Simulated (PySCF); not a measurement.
Radial density of Po⁺ (polonium, charge +1)

BHandHLYP, [Xe] 4f14 5d10 6s2 6p2 6d1, one real determinant (an excited configuration). All numbers are calculated (PySCF 2.14, scalar relativity through the core potential, in aug-cc-pVTZ-PP with one added diffuse shell each of d, f type with ECP60MDF (6s5p5d3f, 67 functions)). This is the valence pseudo-density: the core potential removes the inner electrons and smooths the orbitals near the nucleus.

```tsv
r (bohr)	4πr²ρ (e/bohr)	4πr²(ρα − ρβ)
0.00563	2.614e-05	0.0000
0.00948	6.686e-05	0.0000
0.0159	0.0001468	0.0000
0.0268	0.0002481	0.0000
0.0451	0.0003437	0.0000
0.0758	0.0004424	0.0000
0.128	0.001820	0.0000
0.215	0.02329	0.0004
0.361	0.6751	0.0113
0.607	12.49	0.1936
1.02	20.44	0.0057
1.72	5.692	0.7892
2.89	1.433	0.9608
4.86	0.2679	0.2617
8.17	0.02766	0.0277
13.7	0.0002171	0.0002
```

⟨L²⟩ = 7.96 against 12 for a pure F term, so this real determinant mixes terms. Energies and moments cover only the electrons outside the core potential. Spin-orbit coupling is strong in this species (close to jj coupling), so the high-spin LS determinant is a model state, not a physical level. The outer electron is Rydberg-like, and this basis confines it to a smaller radius and binds it less than a complete one would.
